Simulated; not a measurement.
Start from `C[N]=[W]([OH])([F])([O]C)[O]C` and change one atom or group to get `C[N]=[W]([F])([Cl])([O]C)[O]C`.

PBE0-D4/def2-TZVP geometries, multiplicity 1. Each molecule was computed in one conformer, which needn't be the lowest.

Elements past krypton have def2 core potentials.

```json
{"property": "HOMO energy (ωB97M-V/def2-TZVPP) / eV", "`C[N]=[W]([OH])([F])([O]C)[O]C`": "-9.86"}
{"property": "HOMO–LUMO gap (PBE0/def2-TZVPP) / eV", "`C[N]=[W]([OH])([F])([O]C)[O]C`": "5.87"}
{"property": "LUMO energy (B3LYP/def2-TZVPP) / eV", "`C[N]=[W]([OH])([F])([O]C)[O]C`": "-1.94"}
{"property": "HOMO energy (B3LYP/def2-TZVPP) / eV", "`C[N]=[W]([OH])([F])([O]C)[O]C`": "-7.35"}
{"property": "size of the dipole moment (ωB97M-V/def2-TZVPP) / D", "`C[N]=[W]([OH])([F])([O]C)[O]C`": "2.17"}
{"property": "HOMO–LUMO gap (B3LYP/def2-TZVPP) / eV", "`C[N]=[W]([OH])([F])([O]C)[O]C`": "5.41"}
```

(1) Give the same properties after the change, and the shifts. (An estimate is asked.)

Answers

(1) The calculation gave: 
```json
{"property": "HOMO energy (ωB97M-V/def2-TZVPP) / eV", "`C[N]=[W]([F])([Cl])([O]C)[O]C`": "-9.95", "shift": "-0.09"}
{"property": "HOMO–LUMO gap (PBE0/def2-TZVPP) / eV", "`C[N]=[W]([F])([Cl])([O]C)[O]C`": "5.39", "shift": "-0.48"}
{"property": "LUMO energy (B3LYP/def2-TZVPP) / eV", "`C[N]=[W]([F])([Cl])([O]C)[O]C`": "-2.49", "shift": "-0.55"}
{"property": "HOMO energy (B3LYP/def2-TZVPP) / eV", "`C[N]=[W]([F])([Cl])([O]C)[O]C`": "-7.46", "shift": "-0.11"}
{"property": "size of the dipole moment (ωB97M-V/def2-TZVPP) / D", "`C[N]=[W]([F])([Cl])([O]C)[O]C`": "2.93", "shift": "0.76"}
{"property": "HOMO–LUMO gap (B3LYP/def2-TZVPP) / eV", "`C[N]=[W]([F])([Cl])([O]C)[O]C`": "4.96", "shift": "-0.45"}
```

With PBE0 the HOMO falls by 0.11 eV and the LUMO falls by 0.58 eV, so the gap narrows by about 0.47 eV. PBE moves the HOMO by -0.11 eV and ωB97M-V by -0.09 eV. Dipoles are sizes alone; their direction can turn.

Positive LUMOs are unbound, so they and the gaps depend on the basis.

B3LYP here is the variant with VWN-RPA as its local correlation; programs differ in this.

Wall-clock times of runs on species here (18 to 19 atoms): PBE0-D4/def2-TZVPP single point (2 runs), 2.1 to 2.5 s each; B97M-V/def2-TZVPP single point (2 runs), 4.9 to 7 s each; wB97M-V/def2-TZVPP single point (2 runs), 5.5 to 7 s each; PBE0-D4/def2-TZVP relaxation (2 runs), 59 to 83 s each. They ran on one NVIDIA H100 GPU, with 4 threads of AMD EPYC 7R13. The hosts and some GPUs were shared, and the program was a development build.
